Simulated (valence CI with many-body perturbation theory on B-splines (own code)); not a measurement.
## Level structure of Hs CII

Calculated by valence CI with perturbative core correlation (CI+MBPT): five valence electrons over a frozen Dirac-Fock core [He], a basis of 9 s, 9 p, 8 d, 6 f, 3 g, 1 h functions for each j, with the one-electron correlation potential Σ1, the two-electron term Σ2, the three-electron term Σ3, Breit, model QED; selected CI, second order for the rest (own B-spline code, finite nucleus).

No measured spectrum was set against this ion. As an estimate, large intervals hold to a few tenths of a per cent, small ones and those within an open d or f shell to about a per cent. Among the levels kept, up to 1500 cm⁻¹ of a level comes from second order outside the variational space, and about a tenth of that is noise between levels of different J, which matters for small intervals.

Levels 1 to 45 of 81, with energies above the lowest level, (2s^2 2p1/2^2 2p3/2) J=3/2. "Leading %" is the weight of the configuration and term that name the level; weights of strongly mixed levels are sums over their largest components and can fall short. In the jj column 3d3/2^4 stands for four electrons in 3d with j = 3/2.

```csv
No.,Configuration,Term,J,E (× 10³ cm⁻¹),Leading %,Leading jj,Second component
1,2s²2p³,²P°,3/2,0.00,50,2s^2 2p1/2^2 2p3/2 (100 %),28 % 2s²2p³ ²D°
2,2s²2p³,⁴S°,3/2,73229,56,2s^2 2p1/2 2p3/2^2 (100 %),44 % 2s²2p³ ²D°
3,2s²2p³,²D°,5/2,73341,100,2s^2 2p1/2 2p3/2^2 (100 %),
4,2s²2p³,²P°,1/2,74203,100,2s^2 2p1/2 2p3/2^2 (100 %),
5,2s2p⁴,⁴P,5/2,78261,68,2s 2p1/2^2 2p3/2^2 (100 %),32 % 2s2p⁴ ²D
6,2s2p⁴,²S,1/2,79798,66,2s 2p1/2^2 2p3/2^2 (100 %),23 % 2s2p⁴ ⁴P
7,2s2p⁴,²P,3/2,79822,55,2s 2p1/2^2 2p3/2^2 (100 %),34 % 2s2p⁴ ²D
8,2s²2p²3s,⁴P,1/2,144660,45,2s^2 2p1/2^2 3s (100 %),33 % 2s²2p²3s ²S
9,2s²2p²3p,²P°,1/2,146190,48,2s^2 2p1/2^2 3p1/2 (100 %),37 % 2s²2p²3p ⁴D°
10,2s²2p³,²P°,3/2,147890,50,2s^2 2p3/2^3 (99 %),28 % 2s²2p³ ²D°
11,2s2p⁴,⁴P,3/2,152090,88,2s 2p1/2 2p3/2^3 (100 %),8 % 2s2p⁴ ²D
12,2s2p⁴,²D,5/2,152400,68,2s 2p1/2 2p3/2^3 (100 %),32 % 2s2p⁴ ⁴P
13,2s2p⁴,²D,3/2,153530,58,2s 2p1/2 2p3/2^3 (100 %),41 % 2s2p⁴ ²P
14,2s2p⁴,²P,1/2,153550,66,2s 2p1/2 2p3/2^3 (100 %),34 % 2s2p⁴ ⁴P
15,2p⁵,²P°,3/2,159120,99,2p1/2^2 2p3/2^3 (99 %),
16,2s²2p²3p,²P°,3/2,167890,36,2s^2 2p1/2^2 3p3/2 (100 %),19 % 2s²2p²3p ⁴D°
17,2s²2p²3d,²D,3/2,169010,44,2s^2 2p1/2^2 3d3/2 (100 %),31 % 2s²2p²3d ⁴F
18,2s²2p²3d,²D,5/2,173550,38,2s^2 2p1/2^2 3d5/2 (100 %),17 % 2s²2p²3d ⁴D
19,2s²2p²4s,⁴P,1/2,217870,44,2s^2 2p1/2^2 4s (99 %),33 % 2s²2p²4s ²S
20,2s²2p²3s,⁴P,3/2,218290,88,2s^2 2p1/2 2p3/2 3s (100 %),9 % 2s²2p²3s ²P
21,2s²2p²3s,²D,5/2,218390,66,2s^2 2p1/2 2p3/2 3s (100 %),34 % 2s²2p²3s ⁴P
22,2s²2p²3s,²P,1/2,218440,66,2s^2 2p1/2 2p3/2 3s (99 %),33 % 2s²2p²3s ⁴P
23,2s²2p²4p,²P°,1/2,218460,48,2s^2 2p1/2^2 4p1/2 (100 %),37 % 2s²2p²4p ⁴D°
24,2s²2p²3s,²D,3/2,218510,64,2s^2 2p1/2 2p3/2 3s (100 %),35 % 2s²2p²3s ²P
25,2s²2p²3p,⁴P°,1/2,219750,50,2s^2 2p1/2 2p3/2 3p1/2 (100 %),28 % 2s²2p²3p ⁴D°
26,2s²2p²3p,⁴D°,3/2,219780,52,2s^2 2p1/2 2p3/2 3p1/2 (100 %),24 % 2s²2p²3p ²D°
27,2s²2p²3p,²F°,5/2,219820,51,2s^2 2p1/2 2p3/2 3p1/2 (100 %),30 % 2s²2p²3p ²D°
28,2s²2p²3p,²P°,3/2,220680,43,2s^2 2p1/2 2p3/2 3p1/2 (99 %),22 % 2s²2p²3p ²D°
29,2s2p³3s,⁴P°,5/2,222810,50,2s 2p1/2^2 2p3/2 3s (100 %),23 % 2s2p³3s ⁶S°
30,2s2p³3s,²P°,3/2,223260,35,2s 2p1/2^2 2p3/2 3s (99 %),21 % 2s2p³3s ⁴S°
31,2s2p³3s,²P°,1/2,224200,44,2s 2p1/2^2 2p3/2 3s (100 %),28 % 2s2p³3s ⁴D°
32,2s2p³3s,²P°,3/2,224390,41,2s 2p1/2^2 2p3/2 3s (99 %),20 % 2s2p³3s ⁴S°
33,2s2p³3p,²D,5/2,224430,28,2s 2p1/2^2 2p3/2 3p1/2 (100 %),19 % 2s2p³3p ⁴D
34,2s2p³3p,⁴P,3/2,224480,30,2s 2p1/2^2 2p3/2 3p1/2 (100 %),18 % 2s2p³3p ⁶P
35,2s2p³3p,²P,1/2,225700,37,2s 2p1/2^2 2p3/2 3p1/2 (100 %),19 % 2s2p³3p ⁴P
36,2s2p³3p,²D,3/2,225700,37,2s 2p1/2^2 2p3/2 3p1/2 (100 %),20 % 2s2p³3p ⁴F
37,2s²2p²4p,²P°,3/2,227420,36,2s^2 2p1/2^2 4p3/2 (100 %),19 % 2s²2p²4p ⁴D°
38,2s2p⁴,⁴P,1/2,227530,43,2s 2p3/2^4 (100 %),34 % 2s2p⁴ ²S
39,2s²2p²4d,²D,3/2,227840,44,2s^2 2p1/2^2 4d3/2 (100 %),31 % 2s²2p²4d ⁴F
40,2s²2p²4d,²D,5/2,229790,38,2s^2 2p1/2^2 4d5/2 (100 %),17 % 2s²2p²4d ⁴D
41,2s²2p²4f,²F°,5/2,229950,43,2s^2 2p1/2^2 4f5/2 (100 %),29 % 2s²2p²4f ⁴G°
42,2s²2p²4f,²F°,7/2,230820,38,2s^2 2p1/2^2 4f7/2 (100 %),17 % 2s²2p²4f ²G°
43,2p⁵,²P°,1/2,233010,100,2p1/2 2p3/2^4 (100 %),
44,2s²2p²3p,⁴D°,5/2,241390,50,2s^2 2p1/2 2p3/2 3p3/2 (100 %),36 % 2s²2p²3p ⁴P°
45,2s²2p²3p,²P°,1/2,241430,38,2s^2 2p1/2 2p3/2 3p3/2 (100 %),29 % 2s²2p²3p ⁴P°
```

The ionisation energy to 2s²2p² ³P0 of the next ion comes out as 37545 eV (NIST: 37500 ± 500 eV (theoretical)). All 81 levels together are meant to be complete up to 251110 × 10³ cm⁻¹.

The run behind this took 2.7 min of wall time on one thread of Arm Neoverse V2. The host was shared, so the time is rough.
